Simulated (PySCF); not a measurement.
PySCF input file for Al(Me)2(vinyl) (C₄H₉Al), SMILES C=[CH][Al]([CH3])[CH3], HF/def2-TZVP. Coordinates come from a B3LYP-D3(BJ)/def2-SVP optimisation. The structure was generated by enumeration; whether it is a known compound was not checked. One conformer was computed; it need not be the lowest.

```python
import numpy as np
from pyscf import gto, scf, dft, lo
from pyscf.data import radii
from pyscf.prop.polarizability import rks as pol

mol = gto.M(
    atom='''
    Al   -0.02696859   -0.03110012    0.43974942
    C    -0.41008682   -1.07702673    2.05609894
    H    -0.70198334   -2.11931714    1.84772529
    H    -1.22441971   -0.61373829    2.64263310
    H     0.46765524   -1.10402526    2.72730060
    C     0.52212548    1.85356101    0.54291831
    H     1.48448113    2.02205975    0.02727947
    H     0.63314962    2.21464949    1.57846852
    H    -0.21273698    2.50967975    0.04225145
    C    -0.18395145   -0.82522362   -1.34065566
    C     0.07442715   -0.12104411   -2.45849824
    H    -0.48893024   -1.87224188   -1.49127488
    H    -0.00761394   -0.54560071   -3.46848178
    H     0.38590389    0.93123674   -2.42182453
    ''',
    basis='def2-TZVP',
    charge=0,
    spin=0,
    max_memory=1600,
    verbose=4,
)
mf = scf.RHF(mol).density_fit(auxbasis='def2-universal-jkfit')
mf.conv_tol = 1e-10
mf.max_cycle = 100
mf.kernel()
mf.analyze()

# [left out here: the lines that compute and print the populations, bond orders and multipoles]
```

Program output:

```
PySCF version 2.14.0

[INPUT] verbose = 4
[INPUT] num. atoms = 14
[INPUT] num. electrons = 46
[INPUT] charge = 0
[INPUT] spin (= nelec alpha-beta = 2S) = 0
[INPUT] symmetry False subgroup None
[INPUT] Mole.unit = angstrom
[INPUT] Symbol           X                Y                Z      unit          X                Y                Z       unit  Magmom
[INPUT]  1 Al    -0.026968590000  -0.031100120000   0.439749420000 AA   -0.050963249066  -0.058770709241   0.831005967236 Bohr   0.0
[INPUT]  2 C     -0.410086820000  -1.077026730000   2.056098940000 AA   -0.774951777094  -2.035285548536   3.885463881609 Bohr   0.0
[INPUT]  3 H     -0.701983340000  -2.119317140000   1.847725290000 AA   -1.326556256607  -4.004928965697   3.491694751533 Bohr   0.0
[INPUT]  4 H     -1.224419710000  -0.613738290000   2.642633100000 AA   -2.313817913419  -1.159797280259   4.993852806710 Bohr   0.0
[INPUT]  5 H      0.467655240000  -1.104025260000   2.727300600000 AA    0.883740324318  -2.086305376002   5.153851193362 Bohr   0.0
[INPUT]  6 C      0.522125480000   1.853561010000   0.542918310000 AA    0.986674159857   3.502722664072   1.025966913912 Bohr   0.0
[INPUT]  7 H      1.484481130000   2.022059750000   0.027279470000 AA    2.805262772785   3.821139135006   0.051550727123 Bohr   0.0
[INPUT]  8 H      0.633149620000   2.214649490000   1.578468520000 AA    1.196479377672   4.185080998008   2.982873199048 Bohr   0.0
[INPUT]  9 H     -0.212736980000   2.509679750000   0.042251450000 AA   -0.402014628767   4.742607387867   0.079843668866 Bohr   0.0
[INPUT] 10 C     -0.183951450000  -0.825223620000  -1.340655660000 AA   -0.347617860717  -1.559446633322  -2.533472024748 Bohr   0.0
[INPUT] 11 C      0.074427150000  -0.121044110000  -2.458498240000 AA    0.140646929732  -0.228740216892  -4.645888351325 Bohr   0.0
[INPUT] 12 H     -0.488930240000  -1.872241880000  -1.491274880000 AA   -0.923944247618  -3.538024392141  -2.818101099644 Bohr   0.0
[INPUT] 13 H     -0.007613940000  -0.545600710000  -3.468481780000 AA   -0.014388261329  -1.031035915268  -6.554480632244 Bohr   0.0
[INPUT] 14 H      0.385903890000   0.931236740000  -2.421824530000 AA    0.729252662504   1.759782395733  -4.576585083454 Bohr   0.0

nuclear repulsion = 194.930571541644
number of shells = 93
number of NR pGTOs = 319
number of NR cGTOs = 215
basis = def2-TZVP
ecp = {}


[settings echo left out]
init E= -398.898170409062
  HOMO = -0.271793312879135  LUMO = -0.00470467304178257  gap/eV = 7.26785
cycle= 1 E= -398.62928921797  delta_E= 0.269  |g|= 0.356  |ddm|= 2.48
  HOMO = -0.378999051081768  LUMO = 0.0679462783306199  gap/eV = 12.16200
cycle= 2 E= -398.67787868152  delta_E= -0.0486  |g|= 0.106  |ddm|= 0.416
  HOMO = -0.37103737408237  LUMO = 0.0693946046448559  gap/eV = 11.98476
cycle= 3 E= -398.682338681721  delta_E= -0.00446  |g|= 0.0502  |ddm|= 0.166
  HOMO = -0.369812745177306  LUMO = 0.0724119587809042  gap/eV = 12.03355
cycle= 4 E= -398.683083030499  delta_E= -0.000744  |g|= 0.00736  |ddm|= 0.0449
  HOMO = -0.369771553970385  LUMO = 0.0721828151260553  gap/eV = 12.02619
cycle= 5 E= -398.68310748363  delta_E= -2.45e-05  |g|= 0.00234  |ddm|= 0.0122
  HOMO = -0.369548276523226  LUMO = 0.0720836638562332  gap/eV = 12.01742
cycle= 6 E= -398.683110465423  delta_E= -2.98e-06  |g|= 0.0007  |ddm|= 0.00415
  HOMO = -0.369504734116733  LUMO = 0.0720687634599564  gap/eV = 12.01583
cycle= 7 E= -398.683110787853  delta_E= -3.22e-07  |g|= 0.000192  |ddm|= 0.00144
  HOMO = -0.369463484699328  LUMO = 0.0720632998358184  gap/eV = 12.01456
cycle= 8 E= -398.683110817824  delta_E= -3e-08  |g|= 5.72e-05  |ddm|= 0.000466
  HOMO = -0.369465474010629  LUMO = 0.0720582956008933  gap/eV = 12.01447
cycle= 9 E= -398.683110820382  delta_E= -2.56e-09  |g|= 2.25e-05  |ddm|= 0.000118
  HOMO = -0.369460771369688  LUMO = 0.0720577259605228  gap/eV = 12.01433
cycle= 10 E= -398.683110820801  delta_E= -4.18e-10  |g|= 7.47e-06  |ddm|= 5.14e-05
  HOMO = -0.369462364665524  LUMO = 0.0720569570462537  gap/eV = 12.01435
cycle= 11 E= -398.68311082085  delta_E= -4.89e-11  |g|= 2.29e-06  |ddm|= 1.73e-05
  HOMO = -0.369461926809015  LUMO = 0.0720570147980624  gap/eV = 12.01434
Extra cycle  E= -398.683110820853  delta_E= -2.96e-12  |g|= 9.64e-07  |ddm|= 3.38e-06
converged SCF energy = -398.683110820853
**** SCF Summaries ****
Total Energy =                        -398.683110820852562
Nuclear Repulsion Energy =             194.930571541643729
One-electron Energy =                 -934.932257951707243
Two-electron Energy =                  341.318575589210866
Two-electron Coulomb Energy =          383.435131289136280
DFT Exchange-Correlation Energy =      -42.116555699925414
HOMO-LUMO gap [eV] =                    12.014342355212017
**** MO energy ****
MO #1   energy= -58.4357545081988  occ= 2
MO #2   energy= -11.2368096781414  occ= 2
MO #3   energy= -11.2015914257499  occ= 2
MO #4   energy= -11.1879924022795  occ= 2
MO #5   energy= -11.1867093544763  occ= 2
MO #6   energy= -4.85415384286668  occ= 2
[...]
pop of  1 C 4f+2          0.00074
pop of  1 C 4f+3          0.00022
pop of  2 H 1s            0.89389
pop of  2 H 2s            0.00381
pop of  2 H 3s            0.00151
pop of  2 H 2px           0.00008
pop of  2 H 2py           0.00098
pop of  2 H 2pz           0.00014
pop of  3 H 1s            0.89150
pop of  3 H 2s            0.00334
pop of  3 H 3s            0.00143
pop of  3 H 2px           0.00056
pop of  3 H 2py           0.00021
pop of  3 H 2pz           0.00048
pop of  4 H 1s            0.89158
pop of  4 H 2s            0.00335
pop of  4 H 3s            0.00143
pop of  4 H 2px           0.00063
pop of  4 H 2py           0.00005
pop of  4 H 2pz           0.00056
pop of  5 C 1s            1.99999
pop of  5 C 2s            1.08733
pop of  5 C 3s            0.00093
pop of  5 C 4s            0.00388
pop of  5 C 5s            0.00029
pop of  5 C 2px           1.11281
pop of  5 C 2py           1.31294
pop of  5 C 2pz           1.09730
pop of  5 C 3px           0.00061
pop of  5 C 3py           0.00283
pop of  5 C 3pz           0.00142
pop of  5 C 4px           0.00016
pop of  5 C 4py           0.00067
pop of  5 C 4pz           0.00036
pop of  5 C 3dxy          0.00053
pop of  5 C 3dyz          0.00060
pop of  5 C 3dz^2         0.00155
pop of  5 C 3dxz          0.00145
pop of  5 C 3dx2-y2       0.00095
pop of  5 C 4dxy          0.00036
pop of  5 C 4dyz          0.00055
pop of  5 C 4dz^2         0.00019
pop of  5 C 4dxz          0.00016
pop of  5 C 4dx2-y2       0.00020
pop of  5 C 4f-3          0.00028
pop of  5 C 4f-2          0.00008
pop of  5 C 4f-1          0.00034
pop of  5 C 4f+0          0.00070
pop of  5 C 4f+1          0.00004
pop of  5 C 4f+2          0.00022
pop of  5 C 4f+3          0.00034
pop of  6 H 1s            0.89198
pop of  6 H 2s            0.00322
pop of  6 H 3s            0.00147
pop of  6 H 2px           0.00080
pop of  6 H 2py           0.00023
pop of  6 H 2pz           0.00022
pop of  7 H 1s            0.89423
pop of  7 H 2s            0.00366
pop of  7 H 3s            0.00149
pop of  7 H 2px           0.00003
pop of  7 H 2py           0.00026
pop of  7 H 2pz           0.00093
pop of  8 H 1s            0.89161
pop of  8 H 2s            0.00320
pop of  8 H 3s            0.00146
pop of  8 H 2px           0.00046
pop of  8 H 2py           0.00058
pop of  8 H 2pz           0.00021
pop of  9 C 1s            1.99999
pop of  9 C 2s            1.08915
pop of  9 C 3s            0.00212
pop of  9 C 4s            0.00258
pop of  9 C 5s            0.00030
pop of  9 C 2px           0.96920
pop of  9 C 2py           1.09402
pop of  9 C 2pz           1.23389
pop of  9 C 3px           0.00688
pop of  9 C 3py           0.00299
pop of  9 C 3pz           0.00303
pop of  9 C 4px           0.00019
pop of  9 C 4py           0.00059
pop of  9 C 4pz           0.00162
pop of  9 C 3dxy          0.00125
pop of  9 C 3dyz          0.00242
pop of  9 C 3dz^2         0.00178
pop of  9 C 3dxz          0.00096
pop of  9 C 3dx2-y2       0.00179
pop of  9 C 4dxy          0.00006
pop of  9 C 4dyz          0.00042
pop of  9 C 4dz^2         0.00061
pop of  9 C 4dxz          0.00011
pop of  9 C 4dx2-y2       0.00015
pop of  9 C 4f-3          0.00019
pop of  9 C 4f-2          0.00008
pop of  9 C 4f-1          0.00091
pop of  9 C 4f+0          0.00035
pop of  9 C 4f+1          0.00014
pop of  9 C 4f+2          0.00013
pop of  9 C 4f+3          0.00022
pop of  10 C 1s           1.99999
pop of  10 C 2s           1.02234
pop of  10 C 3s           0.00317
pop of  10 C 4s           0.00071
pop of  10 C 5s           0.00011
pop of  10 C 2px          0.95332
pop of  10 C 2py          1.07737
pop of  10 C 2pz          1.08664
pop of  10 C 3px          0.00745
pop of  10 C 3py          0.00443
pop of  10 C 3pz          0.00364
pop of  10 C 4px          0.00047
pop of  10 C 4py          0.00050
pop of  10 C 4pz          0.00076
pop of  10 C 3dxy         0.00101
pop of  10 C 3dyz         0.00288
pop of  10 C 3dz^2        0.00244
pop of  10 C 3dxz         0.00157
pop of  10 C 3dx2-y2      0.00193
pop of  10 C 4dxy         0.00005
pop of  10 C 4dyz         0.00019
pop of  10 C 4dz^2        0.00038
pop of  10 C 4dxz         0.00002
pop of  10 C 4dx2-y2      0.00008
pop of  10 C 4f-3         0.00020
pop of  10 C 4f-2         0.00007
pop of  10 C 4f-1         0.00095
pop of  10 C 4f+0         0.00035
pop of  10 C 4f+1         0.00014
pop of  10 C 4f+2         0.00012
pop of  10 C 4f+3         0.00026
pop of  11 H 1s           0.89639
pop of  11 H 2s           0.00474
pop of  11 H 3s           0.00176
pop of  11 H 2px          0.00020
pop of  11 H 2py          0.00112
pop of  11 H 2pz          0.00007
pop of  12 H 1s           0.89015
pop of  12 H 2s           0.00572
pop of  12 H 3s           0.00204
pop of  12 H 2px          0.00010
pop of  12 H 2py          0.00032
pop of  12 H 2pz          0.00114
pop of  13 H 1s           0.89599
pop of  13 H 2s           0.00521
pop of  13 H 3s           0.00198
pop of  13 H 2px          0.00024
pop of  13 H 2py          0.00136
pop of  13 H 2pz          0.00008
 [note: PySCF takes these on meta-Lowdin orbitals]
 ** Mulliken atomic charges  **
charge of    0Al =      0.95083
charge of    1C =     -0.62895
charge of    2H =      0.09959
charge of    3H =      0.10248
charge of    4H =      0.10239
charge of    5C =     -0.63006
charge of    6H =      0.10209
charge of    7H =      0.09940
charge of    8H =      0.10248
charge of    9C =     -0.41812
charge of   10C =     -0.17353
charge of   11H =      0.09573
charge of   12H =      0.10053
charge of   13H =      0.09514
Dipole moment(X, Y, Z, Debye):  0.00177, -0.02211, -0.12708
Mulliken charges [ 0.8207 -0.6252  0.119   0.1183  0.118  -0.6397  0.1205  0.1224  0.1208
 -0.4105 -0.2311  0.1157  0.1204  0.1308] spin [0. 0. 0. 0. 0. 0. 0. 0. 0. 0. 0. 0. 0. 0.]
lowdin charges [ 0.336  -0.4785  0.1225  0.127   0.1269 -0.4763  0.1266  0.1229  0.1273
 -0.3059 -0.1909  0.1331  0.1107  0.1188] spin [0. 0. 0. 0. 0. 0. 0. 0. 0. 0. 0. 0. 0. 0.]
meta_lowdin charges [ 0.9508 -0.6289  0.0996  0.1025  0.1024 -0.6301  0.1021  0.0994  0.1025
 -0.4181 -0.1735  0.0957  0.1005  0.0951] spin [0. 0. 0. 0. 0. 0. 0. 0. 0. 0. 0. 0. 0. 0.]
IAO charges [ 1.1721 -0.7842  0.1271  0.1294  0.1293 -0.7855  0.129   0.1269  0.1294
 -0.5227 -0.2272  0.1249  0.1292  0.1223] spin [0. 0. 0. 0. 0. 0. 0. 0. 0. 0. 0. 0. 0. 0.]
bond order Al1-C2: Mayer 0.957, Wiberg (Lowdin) 1.125
bond order Al1-H3: Mayer 0.008, Wiberg (Lowdin) 0.102
bond order C2-H3: Mayer 0.958, Wiberg (Lowdin) 0.904
bond order Al1-H4: Mayer 0.020, Wiberg (Lowdin) 0.109
bond order C2-H4: Mayer 0.950, Wiberg (Lowdin) 0.896
bond order Al1-H5: Mayer 0.019, Wiberg (Lowdin) 0.109
bond order C2-H5: Mayer 0.951, Wiberg (Lowdin) 0.896
bond order Al1-C6: Mayer 0.950, Wiberg (Lowdin) 1.116
bond order Al1-H7: Mayer 0.017, Wiberg (Lowdin) 0.107
bond order C6-H7: Mayer 0.952, Wiberg (Lowdin) 0.898
bond order Al1-H8: Mayer 0.007, Wiberg (Lowdin) 0.102
bond order C6-H8: Mayer 0.961, Wiberg (Lowdin) 0.903
bond order Al1-H9: Mayer 0.018, Wiberg (Lowdin) 0.108
bond order C6-H9: Mayer 0.951, Wiberg (Lowdin) 0.897
bond order Al1-C10: Mayer 0.933, Wiberg (Lowdin) 1.014
bond order Al1-C11: Mayer 0.088, Wiberg (Lowdin) 0.311
bond order C10-C11: Mayer 1.937, Wiberg (Lowdin) 2.201
bond order C10-H12: Mayer 0.949, Wiberg (Lowdin) 0.843
bond order C11-H12: Mayer -0.003, Wiberg (Lowdin) 0.116
bond order C10-H13: Mayer -0.003, Wiberg (Lowdin) 0.107
bond order C11-H13: Mayer 0.971, Wiberg (Lowdin) 0.904
bond order C10-H14: Mayer -0.008, Wiberg (Lowdin) 0.105
bond order C11-H14: Mayer 0.964, Wiberg (Lowdin) 0.892
dipole / D [ 0.0018 -0.0221 -0.1271] traceless quadrupole (Buckingham) / D A [[ 2.382  -1.4163  0.2547]
 [-1.4163 -1.9537  0.3527]
 [ 0.2547  0.3527 -0.4283]]
ESP charges [ 1.1845 -0.901   0.1611  0.171   0.1701 -0.8517  0.161   0.1505  0.1592
 -0.6226 -0.3303  0.1983  0.1912  0.1587]
Isotropic polarizability 70.9675112324
 [note: PySCF takes the next value from the diagonal elements alone, in the input axes; the off-diagonal ones (xy 5.13, xz -3.10, yz -5.62 bohr^3) are left out, so the rotationally invariant anisotropy is larger]
Polarizability anisotropy 26.7204337456
```

Self-consistency was reached.
